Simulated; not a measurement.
A set of 12 reactions (redistribution), with CCSD(T)/CBS values in kJ/mol:

```json
{"reaction": "`[Cl][GeH2][SeH]` + `[SiH3][SiH2]N[SiH2]Cl` → `Cl[SiH2][NH][GeH2][Cl]` + `[SiH3][SiH2][SeH]`", "ΔE": "16.1"}
{"reaction": "`[NH2][In]([NH2])[SH]` + `[SH][InH2]` → `[NH2][In]([SH])[SH]` + `[NH2][InH2]`", "ΔE": "-3.9"}
{"reaction": "`[CH3][Al]([NH2])[Cl]` + `[NH2][Hf]([Cl])([Cl])[Cl]` → `[CH3][Al]([NH2])[NH2]` + `[Cl][Hf]([Cl])([Cl])[Cl]`", "ΔE": "0.6"}
{"reaction": "`N[Si](O)(Cl)Br` + `BrC1BC1` → `O[SiH](Cl)Br` + `NB1CC1Br`", "ΔE": "-64.1"}
{"reaction": "`[AlH2][O][SnH2][SiH3]` + `C[S][AlH2]` → `[AlH2][S][SiH3]` + `[CH3][SnH2][O][AlH2]`", "ΔE": "-87.2"}
{"reaction": "`[AlH2][O][SiH2][AlH2]` + `N#C[SiH3]` → `N#[C][AlH2]` + `[AlH2][SiH2]O[SiH3]`", "ΔE": "24.8"}
{"reaction": "`NBO[SiH2]Cl` + `C/[C]([GeH3])=C\\F` → `C/C(BN)=C\\F` + `Cl[SiH2][O][GeH3]`", "ΔE": "43.7"}
{"reaction": "`OBC[SiH3]` + `[F][Zr]([F])([SH])[SH]` → `[SiH3]CBS` + `[OH][Zr]([F])([F])[SH]`", "ΔE": "3.4"}
{"reaction": "`[F][SnH2][F]` + `C[SiH](O)I` → `[F][SnH2][I]` + `C[SiH](O)F`", "ΔE": "-115.7"}
{"reaction": "`[SiH3]B1C[SiH2]1` + `[AlH2][GeH3]` → `B1C[SiH2]1` + `[SiH3][AlH][GeH3]`", "ΔE": "-6.2"}
{"reaction": "`O[SiH2]C([SiH3])Cl` + `C=C(C)[SiH2]F` → `C=C(C)[SiH2][SiH3]` + `O[SiH2]C(F)Cl`", "ΔE": "231.2"}
{"reaction": "`B[Se]C=O` + `O=C(S)N[SiH3]` → `O=C[Se]C(=O)S` + `BN[SiH3]`", "ΔE": "3.6"}
```

Program: an electronic-structure code. Geometries: PBE0-D4/def2-TZVP. ΔE: electronic, gas phase. CBS: MP2 limit from def2 TZ/QZ plus the TZ coupled-cluster correction, frozen cores. This one scheme is used for every species. Double bonds are as drawn, so ΔE can hold a change between cis and trans. DFT in def2-TZVPP. B3LYP here is the variant with VWN-RPA as its local correlation; programs differ in this. def2 core potentials past Kr. For Br, Ge, Hf, I, In, Se, Sn, Zr outer-core shells are correlated without core-valence functions, which leaves a few kJ/mol of doubt a bond. Scalar relativity is left out up to krypton. Each species was taken in one conformer, which may not be the lowest.

Q: Give the mean, mean absolute and largest difference (level minus CCSD(T)/CBS, kJ/mol) for: r2SCAN-D4, B3LYP-D4, ωB97X-V, ωB97M-V, B2PLYP, PBE, PBE0, B3LYP, MP2/def2-TZVPP, SCS-MP2/def2-TZVPP, HF/def2-QZVPP, SCS-MP2/def2-QZVPP, HF/CBS(def2), MP2/CBS(def2). (Estimate.)

A: Computed: 
```json
{"level": "r2SCAN-D4", "mean": "-0.6", "mean absolute": "4.3", "largest": "-17.0"}
{"level": "B3LYP-D4", "mean": "-0.8", "mean absolute": "5.1", "largest": "-15.1"}
{"level": "ωB97X-V", "mean": "-0.1", "mean absolute": "4.2", "largest": "-15.1"}
{"level": "ωB97M-V", "mean": "0.6", "mean absolute": "2.2", "largest": "5.6"}
{"level": "B2PLYP", "mean": "-0.9", "mean absolute": "2.7", "largest": "-7.5"}
{"level": "PBE", "mean": "-2.4", "mean absolute": "9.5", "largest": "-39.9"}
{"level": "PBE0", "mean": "-1.0", "mean absolute": "6.2", "largest": "-26.5"}
{"level": "B3LYP", "mean": "-1.6", "mean absolute": "5.3", "largest": "-17.5"}
{"level": "MP2/def2-TZVPP", "mean": "0.3", "mean absolute": "3.1", "largest": "11.9"}
{"level": "SCS-MP2/def2-TZVPP", "mean": "-0.1", "mean absolute": "2.6", "largest": "7.9"}
{"level": "HF/def2-QZVPP", "mean": "0.8", "mean absolute": "6.4", "largest": "19.2"}
{"level": "SCS-MP2/def2-QZVPP", "mean": "0.1", "mean absolute": "2.7", "largest": "11.7"}
{"level": "HF/CBS(def2)", "mean": "0.8", "mean absolute": "6.4", "largest": "19.1"}
{"level": "MP2/CBS(def2)", "mean": "0.7", "mean absolute": "3.4", "largest": "17.0"}
```

The largest T1 diagnostic in the set is 0.018, for `[F][Zr]([F])([SH])[SH]` (customary mark 0.02).

CCSD(T)/CBS is a level of theory with its own doubt, and the functionals carry their triple-zeta basis error, so these figures describe this set and don't rank the functionals.

Wall-clock times of runs on species here (5 to 15 atoms): PBE0-D4/def2-TZVPP single point (48 runs), 0.65 to 13 s each on 2 to 4 threads, plus one NVIDIA H100 GPU for one of the runs; r2SCAN-D4/def2-TZVPP single point (48 runs), 1.4 to 17 s each on 2 to 4 threads, plus one NVIDIA H100 GPU for one of the runs; B97M-V/def2-TZVPP single point (38 runs), 2.1 to 26 s each on 2 to 4 threads; MP2/def2-QZVPP single point (44 runs), 3.8 to 69 s each on 2 to 4 threads, plus one NVIDIA H100 GPU for 3 of the runs; CCSD(T)/def2-QZVPP single point (4 runs), 2.8 to 58 s each on 2 to 4 threads, plus one NVIDIA H100 GPU for 2 of the runs; PBE0-D4/def2-TZVP vibrational analysis (38 runs), 9.5 s to 7.6 min each on 2 to 4 threads, plus one NVIDIA H100 GPU for one of the runs. They ran on various AMD EPYC, Arm Neoverse and Intel Xeon processors (where recorded). Some hosts and some GPUs were shared, so the times are rough. The program was a development build.
